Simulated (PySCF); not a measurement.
Two-component Hartree-Fock for Mt⁷²⁺ (meitnerium, charge +72)

Start: [Kr] 4d1; 4d5/2 filled at m_j = +5/2. Calculated with PySCF 2.14 in an uncontracted even-tempered set (15 s from 15 bohr⁻², ratio 2.8; 14 p from 20 bohr⁻², ratio 2.8; 9 d from 20 bohr⁻², ratio 2.8; 3 f from 70 bohr⁻², ratio 3): generalised Hartree-Fock with the X2C-1e Hamiltonian and a Gaussian nucleus; one run each with spin-orbit coupling (SO) screened by Boettger's factors, then bare. This is a chosen level, not necessarily the ground level.

```json
{"spinor shell": "1s1/2", "electrons": "2", "ε, screened SO (eV)": "-183243.8", "ε, bare SO (eV)": "-183231.1", "weight of nominal j (bare SO)": "1.000", "rms radius, bare SO (bohr)": "0.0114"}
{"spinor shell": "2s1/2", "electrons": "2", "ε, screened SO (eV)": "-40779.7", "ε, bare SO (eV)": "-40775.6", "weight of nominal j (bare SO)": "1.000", "rms radius, bare SO (bohr)": "0.0467"}
{"spinor shell": "2p1/2", "electrons": "2", "ε, screened SO (eV)": "-39727.7", "ε, bare SO (eV)": "-39937.4", "weight of nominal j (bare SO)": "1.000", "rms radius, bare SO (bohr)": "0.0381"}
{"spinor shell": "2p3/2", "electrons": "4", "ε, screened SO (eV)": "-30448.3", "ε, bare SO (eV)": "-30411.3", "weight of nominal j (bare SO)": "1.000", "rms radius, bare SO (bohr)": "0.0504"}
{"spinor shell": "3s1/2", "electrons": "2", "ε, screened SO (eV)": "-14253.4", "ε, bare SO (eV)": "-14252.0", "weight of nominal j (bare SO)": "1.000", "rms radius, bare SO (bohr)": "0.119"}
{"spinor shell": "3p1/2", "electrons": "2", "ε, screened SO (eV)": "-13780.4", "ε, bare SO (eV)": "-13830.4", "weight of nominal j (bare SO)": "1.000", "rms radius, bare SO (bohr)": "0.112"}
{"spinor shell": "3p3/2", "electrons": "4", "ε, screened SO (eV)": "-11452.3", "ε, bare SO (eV)": "-11442.6", "weight of nominal j (bare SO)": "1.000", "rms radius, bare SO (bohr)": "0.134"}
{"spinor shell": "3d3/2", "electrons": "4", "ε, screened SO (eV)": "-10768.9", "ε, bare SO (eV)": "-10796.1", "weight of nominal j (bare SO)": "1.000", "rms radius, bare SO (bohr)": "0.115"}
{"spinor shell": "4s1/2", "electrons": "2", "ε, screened SO (eV)": "-6732.8", "ε, bare SO (eV)": "-6732.4", "weight of nominal j (bare SO)": "1.000", "rms radius, bare SO (bohr)": "0.250"}
{"spinor shell": "4p1/2", "electrons": "2", "ε, screened SO (eV)": "-6523.5", "ε, bare SO (eV)": "-6540.2", "weight of nominal j (bare SO)": "1.000", "rms radius, bare SO (bohr)": "0.241"}
{"spinor shell": "4p3/2", "electrons": "4", "ε, screened SO (eV)": "-5741.4", "ε, bare SO (eV)": "-5738.0", "weight of nominal j (bare SO)": "1.000", "rms radius, bare SO (bohr)": "0.271"}
{"spinor shell": "4d5/2", "electrons": "1", "ε, screened SO (eV)": "-5303.2", "ε, bare SO (eV)": "-5297.5", "weight of nominal j (bare SO)": "1.000", "rms radius, bare SO (bohr)": "0.267"}
```

Task: Where does 3d5/2 lie, and what is the 3d spin-orbit splitting (bare SO)?

Result: At -10335.3 eV, 460.76 eV above 3d3/2.

```csv
quantity,screened SO,bare SO
E (hartree),-39111.40871,-39125.86903
M_J,5/2,5/2
⟨J²⟩,8.750,8.750
⟨L²⟩,6.497,6.522
⟨S²⟩,1.248,1.273
```

Each row is a mean over spinors that exchange with the open shell spreads, by up to 23.943 eV (4p3/2).

Breit and QED terms are absent; they matter most for the inner s and p1/2 levels.

Densities and radii are taken from the X2C orbitals without a picture-change correction, which distorts them close to the nucleus.
